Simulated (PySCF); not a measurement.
Intended: silanone (H₂OSi), singlet, at a GFN2-xTB geometry, MP2/def2-SVP run with PySCF.

Here is a job for PySCF.
```python
from pyscf import gto, scf, mp

mol = gto.Mole()
mol.atom = '''
Si
O  1 1.503998
H  1 1.456109 2 124.863639
H  1 1.456109 1 110.272722 2 -179.999999
'''
mol.basis = 'def2-svp'
mol.verbose = 4
mol.build()

mf = scf.RHF(mol)
mf.kernel()

pt = mp.MP2(mf)
pt.kernel()
print('E(MP2) = %.10f' % pt.e_tot)
mf.analyze()
```

It wrote (shortened):

```
number of NR cGTOs = 42
basis = def2-svp
ecp = {}

******** <class 'pyscf.scf.hf.RHF'> ********
method = RHF
initial guess = minao
damping factor = 0
level_shift factor = 0
DIIS = <class 'pyscf.scf.diis.CDIIS'>
diis_start_cycle = 1
diis_space = 8
diis_damp = 0
SCF conv_tol = 1e-09
SCF conv_tol_grad = None
SCF max_cycles = 50
direct_scf = True
direct_scf_tol = 1e-13
Set gradient conv threshold to 3.16228e-05
Initial guess from minao.
site-packages/pyscf/lib/linalg_helper.py:1407: UserWarning: site-packages/pyscf/scf/addons.py:379: matrix a is not strictly positive definite
  warnings.warn('%s:%s: matrix a is not strictly positive definite' %
Traceback (most recent call last):
  File "site-packages/pyscf/lib/linalg_helper.py", line 1401, in cho_solve
  File "site-packages/scipy/linalg/_basic.py", line 300, in solve
  File "site-packages/scipy/linalg/_basic.py", line 84, in _format_emit_errors_warnings
numpy.linalg.LinAlgError: A singular matrix detected: slice(s) [0] are singular.

During handling of the above exception, another exception occurred:

Traceback (most recent call last):
  File "input.py", line 15, in <module>
  File "<string>", line 2, in kernel
  File "site-packages/pyscf/scf/hf.py", line 2099, in scf
  File "site-packages/pyscf/scf/hf.py", line 127, in kernel
  File "site-packages/pyscf/scf/hf.py", line 2491, in get_init_guess
  File "site-packages/pyscf/scf/hf.py", line 2047, in get_init_guess
  File "site-packages/pyscf/scf/hf.py", line 1948, in init_guess_by_minao
  File "site-packages/pyscf/scf/hf.py", line 483, in init_guess_by_minao
  File "site-packages/pyscf/scf/addons.py", line 379, in project_mo_nr2nr
  File "site-packages/pyscf/lib/linalg_helper.py", line 1409, in cho_solve
  File "site-packages/scipy/linalg/_basic.py", line 300, in solve
  File "site-packages/scipy/linalg/_basic.py", line 84, in _format_emit_errors_warnings
numpy.linalg.LinAlgError: A singular matrix detected: slice(s) [0] are singular.
```

Question: Why isn't this the intended calculation, and what should change?

Answer: Row 4 names one atom for both the bond and the angle. The program stops before any SCF cycle: `numpy.linalg.LinAlgError: A singular matrix detected: slice(s) [0] are singular.`. Mend: name two different atoms.
```diff
 H  1 1.456109 2 124.863639
-H  1 1.456109 1 110.272722 2 -179.999999
+H  1 1.456109 3 110.272722 2 -179.999999
 '''
```
The mended run converges to -365.07431 Eh.
